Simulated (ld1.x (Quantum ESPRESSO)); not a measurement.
**Scattering properties, PAW potential for Bk (Z = 97)**

ld1.x (Quantum ESPRESSO) 7.5 input, shortened:

```
&input
   title='Bk', zed=97., rel=2, dft='PZ', iswitch=3,
   config='[Rn] 5f9 6d0 7s1 7p0', rel_dist='average'
 /
 &inputp
   pseudotype=3, lpaw=.true., tm=.true., lloc=-1, rcloc=2.65,
   nlcc=.true., new_core_ps=.true., rcore=0.45,
   which_augfun='PSQ', rmatch_augfun_nc=.true.
 /
8
6S  1  0   2.00   0.00  2.20  2.40  0.0
7S  2  0   1.00   0.00  2.20  2.40  0.0
6P  2  1   6.00   0.00  2.15  2.35  0.0
7P  3  1   0.00   0.00  2.15  2.35  0.0
6D  3  2   0.00   0.00  2.55  2.90  0.0
6D  3  2   0.00  -0.15  2.55  2.90  0.0
5F  4  3   9.00   0.00  0.70  0.90  0.0
5F  4  3   0.00   0.70  0.70  0.90  0.0
 &test
   configts(1)='5f9 6s2 6p6 6d0 7s1 7p0'
 /
```

Open shells are filled in proportion to 2j + 1 (rel_dist='average').

The phase is arctan(r·u′/u) with u = r·R(r), unwrapped; energies in Ry, scanned from -7 to 5 Ry. A pole is an energy at which the radial function vanishes at the test radius. The pseudo phase is shifted by a multiple of π to meet the all-electron one at the reference energy, and phase errors are pseudo minus all-electron; the curves can meet again beyond the range given. Levels narrower than the energy grid can be missing from the lists of poles.

Q: For each channel, where are the poles, and over which energies does the pseudopotential scatter like the atom?

A:

```
channel  radius (bohr)  reference energy (Ry)  poles, all-electron  poles, pseudo  unbroken range about the reference energy with phases within 0.05 rad  phase error 1 Ry above the reference energy (rad)
      s           3.14                  -0.70          -4.46, 1.27    -4.46, 1.26                                                              below 4.1                                             -0.001
   p1/2           3.14                  -0.45          -2.88, 2.27    -2.88, 2.09                                                              below 2.9                                             -0.007
   p3/2           3.14                  -0.37          -1.88, 3.23    -1.88, 2.41                                                              below 0.4                                             -0.093
   d3/2           3.14                  -0.53                 0.20     0.20, 2.68                                                              below 1.8                                             +0.000
   d5/2           3.14                  -0.49                 0.34    -0.76, 0.36                                                            -0.7 to 1.2                                             +0.008
   f5/2           3.14                  -0.81          -0.76, 3.03    -0.76, 3.04                                                        the whole range                                             +0.000
   f7/2           3.14                  -0.70          -0.65, 3.09    -0.65, 3.10                                                        the whole range                                             +0.000
```

The ghost test of this file was not conclusive.

Phases in the f5/2 channel:

```tsv
E (Ry)	all-electron	pseudo
-7.00	1.451	1.451
-6.74	1.449	1.449
-6.48	1.446	1.446
-6.22	1.444	1.444
-5.96	1.441	1.441
-5.70	1.438	1.438
-5.44	1.435	1.435
-5.18	1.432	1.432
-4.92	1.429	1.429
-4.66	1.425	1.425
-4.40	1.421	1.421
-4.14	1.416	1.416
-3.88	1.411	1.411
-3.62	1.405	1.405
-3.36	1.399	1.399
-3.10	1.393	1.393
-2.84	1.385	1.385
-2.58	1.376	1.376
-2.32	1.365	1.365
-2.06	1.352	1.352
-1.80	1.336	1.336
-1.54	1.315	1.315
-1.28	1.281	1.281
-1.02	1.189	1.189
-0.76	-1.584	-1.584
-0.50	-1.820	-1.820
-0.24	-1.890	-1.890
0.02	-1.962	-1.962
0.28	-2.062	-2.062
0.54	-2.232	-2.232
0.80	-2.571	-2.571
1.06	-3.240	-3.240
1.32	-3.921	-3.920
1.58	-4.269	-4.268
1.84	-4.441	-4.441
2.10	-4.541	-4.540
2.36	-4.607	-4.606
2.62	-4.655	-4.654
2.88	-4.693	-4.692
3.14	-4.726	-4.724
3.40	-4.756	-4.754
3.66	-4.785	-4.782
3.92	-4.816	-4.812
4.18	-4.852	-4.845
4.44	-4.896	-4.886
4.70	-4.957	-4.939
4.96	-5.051	-5.017
```

Cost: the run behind this took 5 s (wall time) on one thread (processor not recorded).
